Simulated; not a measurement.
Values are calculated unless marked as measured or tabulated.
All-electron atom: neutral roentgenium in [Rn] 5f14 6d10 7s1 (a chosen configuration; the ground configuration is not known).

Level of theory: scalar-relativistic Kohn-Sham, r2SCAN, spin-polarised, spherical densities, finite nucleus; open shells are filled with parallel spins first (spin-orbit coupling, left out, can overturn this in heavy ions); meta-GGA in the generalised Kohn-Sham scheme; Fermi nuclear charge, rms radius 6.05 fm (estimated from 0.836 A^(1/3) + 0.57 fm) (a radial shooting solver on a logarithmic mesh with Libxc functionals).

Energy parts (hartree):
part                        energy
total                  -45787.0757
kinetic                 60120.1212
electron-nucleus      -121612.0876
Hartree                 16375.3274
exchange-correlation     -670.4367

Orbitals (lengths in bohr, moments of r in powers of bohr):
| orbital | occ. | eigenvalue (hartree) | <r^4> | <r^2> |
|---|---|---|---|---|
| 1s up | 1 | -6896.642 | 6.598e-08 | 0.0001452 |
| 1s down | 1 | -6896.642 | 6.598e-08 | 0.0001452 |
| 2s up | 1 | -1399.063 | 8.077e-06 | 0.002113 |
| 2s down | 1 | -1399.063 | 8.077e-06 | 0.002113 |
| 2p up | 3 | -1058.001 | 9.651e-06 | 0.002181 |
| 2p down | 3 | -1058.001 | 9.651e-06 | 0.002181 |
| 3s up | 1 | -374.4817 | 0.0002871 | 0.01373 |
| 3s down | 1 | -374.4814 | 0.0002871 | 0.01373 |
| 3p up | 3 | -283.1748 | 0.0004213 | 0.01639 |
| 3p down | 3 | -283.1745 | 0.0004213 | 0.01639 |
| 3d up | 5 | -226.4805 | 0.0003402 | 0.01400 |
| 3d down | 5 | -226.4802 | 0.0003402 | 0.01400 |
| 4s up | 1 | -106.5047 | 0.005364 | 0.06138 |
| 4s down | 1 | -106.5041 | 0.005364 | 0.06138 |
| 4p up | 3 | -76.89919 | 0.008624 | 0.07726 |
| 4p down | 3 | -76.89843 | 0.008624 | 0.07726 |
| 4d up | 5 | -55.22878 | 0.01053 | 0.08346 |
| 4d down | 5 | -55.22801 | 0.01053 | 0.08346 |
| 4f up | 7 | -34.98285 | 0.009680 | 0.07580 |
| 4f down | 7 | -34.98219 | 0.009680 | 0.07580 |
| 5s up | 1 | -27.18207 | 0.07946 | 0.2395 |
| 5s down | 1 | -27.18160 | 0.07945 | 0.2395 |
| 5p up | 3 | -17.43946 | 0.1434 | 0.3195 |
| 5p down | 3 | -17.43879 | 0.1434 | 0.3194 |
| 5d up | 5 | -9.57795 | 0.2482 | 0.4114 |
| 5d down | 5 | -9.57662 | 0.2482 | 0.4114 |
| 5f up | 7 | -2.35153 | 0.6592 | 0.6214 |
| 5f down | 7 | -2.35012 | 0.6580 | 0.6213 |
| 6s up | 1 | -4.68445 | 1.460 | 1.017 |
| 6s down | 1 | -4.68445 | 1.458 | 1.017 |
| 6p up | 3 | -2.10912 | 3.923 | 1.629 |
| 6p down | 3 | -2.10854 | 3.840 | 1.617 |
| 6d up | 5 | -0.24888 | 32.05 | 4.097 |
| 6d down | 5 | -0.22969 | 30.76 | 3.991 |
| 7s up | 1 | -0.33275 | 84.97 | 7.334 |
| 7s down | 0 | -0.28741 | 92.15 | 7.532 |

The highest occupied level is 6d down at -6.250 eV. The configuration is held as typed, so some empty levels lie below it. Spin moment in Bohr magnetons: 1. Summed over all electrons, <r^2> = 77.52 bohr^2, which gives a Langevin (diamagnetic) susceptibility term of -61.4 x 10^-6 cm^3/mol.

Cost: the run behind this needed 0.3 s on one thread (processor not recorded).
